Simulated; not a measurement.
Results of a calculation; reference values are marked as such.
Species: Cf+. Configuration: [Rn] 5f11 (not the ground configuration).

Code: a radial shooting solver on a logarithmic mesh with Libxc functionals. Model: scalar-relativistic Kohn-Sham, PBE, spin-polarised, spherical densities, finite nucleus; open shells are filled with parallel spins first (spin-orbit coupling, left out, can overturn this in heavy ions); Fermi nuclear charge, rms radius 5.84 fm (estimated from 0.836 A^(1/3) + 0.57 fm).

Energy parts (eV):
| part | energy |
|---|---|
| total | -895601.32 |
| kinetic | 1082567.65 |
| electron-nucleus | -2294094.57 |
| Hartree | 330349.91 |
| exchange-correlation | -14424.31 |

Orbitals (lengths in bohr, moments of r in powers of bohr; <r^-3> diverges for s and p1/2; r(max) is where P^2 peaks; r(90%) holds 90 % of the orbital's charge):
| orbital | occ. | eigenvalue (eV) | <r^-3> | r(90%) | <1/r> | r(max) |
|---|---|---|---|---|---|---|
| 1s down | 1 | -135487.4 | - | 0.0231 | 138.0 | 0.007212 |
| 1s up | 1 | -135487.4 | - | 0.0231 | 138.0 | 0.007212 |
| 2s up | 1 | -25968.56 | - | 0.0815 | 32.58 | 0.04370 |
| 2s down | 1 | -25968.55 | - | 0.0815 | 32.58 | 0.04370 |
| 2p up | 3 | -21068.86 | 62450 | 0.0809 | 26.21 | 0.03806 |
| 2p down | 3 | -21068.85 | 62450 | 0.0809 | 26.21 | 0.03806 |
| 3s up | 1 | -6688.010 | - | 0.198 | 11.93 | 0.1242 |
| 3s down | 1 | -6687.646 | - | 0.198 | 11.94 | 0.1242 |
| 3p up | 3 | -5347.387 | 15530 | 0.210 | 10.17 | 0.1286 |
| 3p down | 3 | -5347.000 | 15530 | 0.210 | 10.17 | 0.1286 |
| 3d up | 5 | -4293.389 | 1623 | 0.198 | 9.355 | 0.1055 |
| 3d down | 5 | -4293.085 | 1623 | 0.198 | 9.355 | 0.1055 |
| 4s up | 1 | -1765.333 | - | 0.413 | 5.229 | 0.2757 |
| 4s down | 1 | -1765.103 | - | 0.413 | 5.228 | 0.2757 |
| 4p up | 3 | -1328.406 | 4223 | 0.453 | 4.521 | 0.2978 |
| 4p down | 3 | -1328.217 | 4223 | 0.453 | 4.520 | 0.2978 |
| 4d up | 5 | -927.1123 | 407.2 | 0.479 | 4.080 | 0.3003 |
| 4d down | 5 | -926.9003 | 407.2 | 0.479 | 4.080 | 0.3003 |
| 4f up | 7 | -516.1638 | 93.37 | 0.485 | 3.742 | 0.2577 |
| 4f down | 7 | -515.8193 | 93.36 | 0.485 | 3.742 | 0.2577 |
| 5s up | 1 | -402.6930 | - | 0.831 | 2.405 | 0.5638 |
| 5s down | 1 | -401.5869 | - | 0.830 | 2.409 | 0.5634 |
| 5p up | 3 | -263.8197 | 1067 | 0.948 | 2.052 | 0.6299 |
| 5p down | 3 | -262.3924 | 1071 | 0.947 | 2.055 | 0.6294 |
| 5d up | 5 | -128.3087 | 85.63 | 1.13 | 1.717 | 0.7044 |
| 5d down | 5 | -126.6220 | 86.02 | 1.12 | 1.720 | 0.7035 |
| 6s up | 1 | -58.9239 | - | 1.87 | 1.010 | 1.191 |
| 6s down | 1 | -57.3785 | - | 1.88 | 1.005 | 1.193 |
| 6p up | 3 | -27.5774 | 151.3 | 2.46 | 0.7671 | 1.456 |
| 6p down | 3 | -26.4854 | 146.8 | 2.49 | 0.7585 | 1.464 |
| 5f up | 7 | -6.7185 | 9.122 | 2.08 | 1.104 | 0.8763 |
| 5f down | 4 | -5.1470 | 8.843 | 2.20 | 1.082 | 0.8762 |

The highest occupied level is 5f down at -5.147 eV. Summed over all electrons, <r^2> = 61.35 bohr^2, which gives a Langevin (diamagnetic) susceptibility term of -48.6 x 10^-6 cm^3/mol. The spin density at the nucleus is -9.14 e/bohr^3 (1s 0.01, 2s -1.59, 3s -11.91, 4s 11.35, 5s -41.38, 6s 34.37).

The run behind this took 0.39 s of wall time on one thread (processor not recorded).
